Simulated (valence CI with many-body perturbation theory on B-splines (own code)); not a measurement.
Cf LXXVI: input, log and results

Method: relativistic CI+MBPT: five valence electrons over a frozen Dirac-Fock core [Ar], radial functions for each j: 7 s, 7 p, 8 d, 6 f, 4 g, 1 h, with the one-electron correlation potential Σ1 (screened to all orders), the two-electron term Σ2, the three-electron term Σ3, Breit, model QED; selected single and double excitations, second order for the rest, scaled by the run's own slope (own B-spline code, finite nucleus).

Command, and the settings that its task file holds:

```sh
python run_cv.py task.json out
```

```
atom Cf  Z=98  mass_number=251  rms_radius_fm=5.8435
core [Ar]
valence 3d5
avg = 1
basis = M
beyond = 1
breit = 1
cap = 32000
capref = 2200
cscale = 1
de = 0.0
dress = 0
eps = 2e-08
extrap = 1
h = 0.27
hh = 1
l2 = 3
lcore = 6
maxit = 60
n2 = 5
natural = 1
nlev = 190
nno = [4, 4, 5, 4, 3, 1]
nroot = 40
nsp = [3, 3, 3, 2, 1, 0]
pt2 = 1
qed = 1
rpa = 1
s1 = 1
s2 = 1
s3 = 1
screen = 1
tol = 2e-05
whole = 1
```

It took 38 s on 1 thread of Intel(R) Xeon(R) Processor @ 2.30GHz, with other jobs on the host.

Log. The first blocks belong to the next ion, which gives the ionisation energy. Fields: 2J, parity (1 odd), roots, reference size, generating configurations, candidates as configurations/state functions, variational space P, stored matrix elements, Davidson steps; e2 is the range of second-order energies in hartree. The first line gives the box (bohr), its intervals, the orbitals and the steps of their self-consistent field. Window is the range of levels sought, series limit the energy at which the first omitted orbital would enter, core excitation an estimate of the first excitation out of the core, left out the lowest levels not solved, and shifts from estimates the range by which levels moved from their first estimate, all in cm⁻¹.

```
rmax 1.5 intervals 54 orbitals 59 references ['3d5', '3d4 4s', '3d4 4p'] scf 3 t 0.6
2J=0 par=0 roots 2 ref 17 generators 3 cand 2409/4463 P 1546/2839 nnz 1.6e+06 it 4
2J=0 par=0 roots 2 ref 17 generators 4 cand 876/1641 P 1915/3616 nnz 2.6e+06 it 3
   second order: generators 4 cand 507/864 e2 -0.00001 -0.00000
reference levels 1767, estimated 36, window 5923491 1/cm; series limit 59233338, core excitation 3702182
2J=5 par=0 roots 8 ref 152 generators 5 cand 3257/42455 P 454/6394 nnz 9.7e+06 it 5
2J=5 par=0 roots 8 ref 152 generators 5 cand 3017/38698 P 1880/25854 nnz 1.3e+08 it 7
   second order: generators 7 cand 5738/146858 e2 -0.00088 -0.00041
2J=11 par=0 roots 3 ref 67 generators 3 cand 2924/33725 P 491/6394 nnz 1e+07 it 4
2J=11 par=0 roots 3 ref 67 generators 3 cand 2649/29860 P 2043/25075 nnz 1.3e+08 it 5
   second order: generators 3 cand 1097/11179 e2 -0.00020 -0.00018
2J=7 par=0 roots 6 ref 137 generators 3 cand 3241/44973 P 356/6391 nnz 1.1e+07 it 4
2J=7 par=0 roots 6 ref 137 generators 3 cand 3061/41217 P 1526/24355 nnz 1.3e+08 it 5
   second order: generators 3 cand 1891/23253 e2 -0.00113 -0.00076
2J=3 par=0 roots 6 ref 127 generators 3 cand 3215/32814 P 489/6383 nnz 1e+07 it 5
2J=3 par=0 roots 6 ref 127 generators 3 cand 2952/29044 P 2257/25375 nnz 1.3e+08 it 5
   second order: generators 4 cand 2866/54896 e2 -0.00020 -0.00014
2J=9 par=0 roots 5 ref 107 generators 3 cand 3132/41420 P 403/6394 nnz 1e+07 it 4
2J=9 par=0 roots 5 ref 107 generators 3 cand 2916/37629 P 1668/24974 nnz 1.3e+08 it 5
   second order: generators 3 cand 1651/19049 e2 -0.00080 -0.00045
2J=1 par=0 roots 4 ref 74 generators 3 cand 2951/16967 P 879/6396 nnz 9.3e+06 it 5
2J=1 par=0 roots 4 ref 74 generators 3 cand 2423/13143 P 2844/17778 nnz 6e+07 it 5
   second order: generators 3 cand 458/1761 e2 -0.00001 -0.00000
2J=13 par=0 roots 1 ref 35 generators 1 cand 2252/23683 P 526/6380 nnz 1.2e+07 it 4
2J=13 par=0 roots 1 ref 35 generators 1 cand 1960/19818 P 1784/19732 nnz 9.4e+07 it 5
   second order: generators 1 cand 702/6466 e2 -0.00003 -0.00003
left out: unestimated 8728398, estimated 6642743, shifts from estimates -479 to 186
operators 1.0
```

The Davidson iterations converged.

The last digits are not significant, and no measured levels were compared; by estimate large intervals hold to a few tenths of a per cent, small ones and those within an open d or f shell to about a per cent. Excitations out of the core, of the other parity, are not computed and may begin above about 367 eV (a cautious bound); beyond it only levels of the ground parity were kept, without lifetimes. Only levels of the ground parity were solved; by the run's estimate the other parity begins above the list, which can be wrong where configurations are misplaced.

```yaml
Valence_energy: -1889.862 hartree
Ionisation_energy: "9663.4 eV (NIST: 9660 ± 100 eV (theoretical))"
Reference_configurations_for_the_orbitals: 3d5, 3d4 4s, 3d4 4p
Radial_orbitals: 59
Box_radius: 1.508 bohr
Largest_variational_space: 25854
Lowest_levels: (3d3/2^4 3d5/2) J=5/2 0.00, (3d3/2^3 3d5/2^2) J=5/2 [a] 249.92, (3d3/2^3 3d5/2^2) J=11/2 264.18, (3d3/2^3 3d5/2^2) J=7/2 [a] 264.46, (3d3/2^3 3d5/2^2) J=3/2 [a] 268.82, (3d3/2^3 3d5/2^2) J=9/2 274.28, (3d3/2^3 3d5/2^2) J=5/2 [b] 281.27, (3d3/2^3 3d5/2^2) J=7/2 [b] 286.81, (3d3/2^3 3d5/2^2) J=1/2 290.40, (3d3/2^3 3d5/2^2) J=3/2 [b] 316.73, (3d3/2^2 3d5/2^3) J=5/2 [a] 513.06, (3d3/2^2 3d5/2^3) J=11/2 523.77, (3d3/2^2 3d5/2^3) J=7/2 [a] 525.42, (3d3/2^2 3d5/2^3) J=9/2 [a] 527.42 eV
```

Levels are named by their leading jj configuration (3d3/2^4 stands for four electrons in 3d with j = 3/2), which in mixed levels can hold well under half, so a name can repeat and another be missing. Letters in brackets count levels of one name in rising energy.
